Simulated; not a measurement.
Gas-phase electronic energies from the program, PBE0-D4/def2-TZVP geometries. CCSD(T)/CBS is the MP2 limit (def2-TZVPP, def2-QZVPP) plus CCSD(T) − MP2 in def2-TZVPP, frozen cores. Double bonds are as drawn, so ΔE can hold a change between cis and trans. DFT in def2-TZVPP. B3LYP here is the variant with VWN-RPA as its local correlation; programs differ in this. Elements past krypton have def2 core potentials. For Mo outer-core shells are correlated without core-valence functions, which leaves a few kJ/mol of doubt a bond. Each species was taken in one conformer, which may not be the lowest. Close contacts that the SMILES don't draw, and that count in the energies: N···B 1.97 Å in `B/C=N\BF`; N···B 1.92 Å in `B/C=N\BO`.

Reaction (redistribution): `[CH3][Mo](=[NH])(=[NH])[OH]` + `B/C=N\BF` → `[CH3][Mo](=[NH])(=[NH])[F]` + `B/C=N\BO`

```csv
level,ΔE (kJ/mol),difference from CCSD(T)/CBS
B3LYP-D4,-17.4,-0.2
r2SCAN0-D4,-20.4,-3.2
ωB97M-V,-21.0,-3.8
PBE,-24.1,-6.9
revPBE,-23.9,-6.7
BHLYP,-16.9,0.3
CCSD/def2-SVP,-22.3,-5.1
CCSD(T)/def2-TZVPP,-16.1,1.1
SCS-MP2/def2-QZVPP,-18.2,-1.0
CCSD/CBS(def2),-17.2,0.0
CCSD(T)/CBS,-17.2,0
```

(1) What do rigid-rotor, harmonic-oscillator terms from PBE0-D4/def2-TZVP frequencies (298.15 K, 1 bar) make of the CCSD(T)/CBS value? (Best estimate.)

Largest T1 diagnostic among the species: 0.022, so the coupled-cluster value is less sure than usual.

Answers

(1) The calculation gave: ΔZPE = +3.8 kJ/mol, ΔH = -14.4 kJ/mol, ΔS = -8 J/(mol·K), ΔG = -12.0 kJ/mol.

Leaving LDA and LC-ωPBE aside and taking each functional with its dispersion term where it has one, the values, not all of them listed here, spread over 7.7 kJ/mol, from PBE-D4 to BHLYP-D4. In def2-TZVPP, CCSD(T) changes the Hartree–Fock value by −4.2 kJ/mol (the triples alone add +0.0 kJ/mol) and MP2 changes it by −5.3 kJ/mol.

CCSD(T)/CBS has its own doubt, a few kJ/mol and more with outer-core shells, so smaller differences from it don't rank the levels.

Wall times of runs on species here (9 to 11 atoms): PBE-D4/def2-TZVPP single point (4 runs), 2.5 to 3.3 s each; PBE0-D4/def2-TZVPP single point (4 runs), 2.9 to 3.5 s each; r2SCAN0-D4/def2-TZVPP single point (4 runs), 4 to 6 s each; B97M-V/def2-TZVPP single point (4 runs), 8 to 12 s each; PBE0-D4/def2-TZVP relaxation (4 runs), 24 to 48 s each; CCSD(T)/def2-TZVPP single point (4 runs), 85 s to 6.2 min each. They ran on 2 to 4 threads of various AMD EPYC and Arm Neoverse processors. The hosts were shared, so the times are rough. The program was a development build.
